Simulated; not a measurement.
Isolated molecules relaxed with PBE0-D4/def2-TZVP; ΔE leaves out vibrations. CCSD(T)/CBS adds triple-zeta CCSD(T) − MP2 to the extrapolated MP2 energy (def2 sets, frozen cores). Functionals use def2-TZVPP. Scalar relativity is left out up to krypton. One conformer a species, not always the lowest.

Consider the cleavage of the Zn–B bond: `C[B](C)[ZnH]` + `O[SiH2]F` → `F[SiH2][O][ZnH]` + `CBC`.

(1) Is it downhill or uphill in electronic energy at CCSD(T)/CBS, and by how much? (Best estimate.)

(2) What do these levels give: PBE-D4, PBE0-D4, r2SCAN0-D4, B2PLYP, PBE-QIDH, PBE0, CAM-B3LYP, LC-ωPBE, MP2/def2-TZVPP, SCS-MP2/def2-QZVPP, MP2/CBS(def2), CCSD/CBS(def2)? (Best estimate.)

Largest T1 diagnostic among the species: 0.015.

Answers

(1) The calculation gave: Downhill: ΔE = -28.5 kcal/mol.

(2) The calculation gave: PBE-D4 -23.6, PBE0-D4 -25.3, r2SCAN0-D4 -28.2, B2PLYP -29.2, PBE-QIDH -28.2, PBE0 -25.5, CAM-B3LYP -29.4, LC-ωPBE -27.9, MP2/def2-TZVPP -29.4, SCS-MP2/def2-QZVPP -30.7, MP2/CBS(def2) -29.4, CCSD/CBS(def2) -29.4 kcal/mol.

From BLYP to BHLYP (50 % exact exchange), in def2-TZVPP and without D4, ΔE moves by −3.6 kcal/mol. In def2-TZVPP, CCSD(T) changes the Hartree–Fock value by +5.6 kcal/mol (the triples alone add +0.9 kcal/mol) and MP2 changes it by +4.8 kcal/mol. At CCSD(T), def2-SVP lies −2.2 kcal/mol from the extrapolated value and def2-TZVPP −0.0 kcal/mol.

Wall-clock times of runs on species here (6 to 11 atoms): CCSD(T)/def2-SVP single point (2 runs), 0.85 to 2.5 s each on 2 threads; PBE0-D4/def2-TZVP vibrational analysis (4 runs), 38 s to 2.2 min each on 2 to 4 threads. The processor was AMD EPYC 9B14 (where recorded). Some hosts were shared, so the times are rough. The program was a development build.
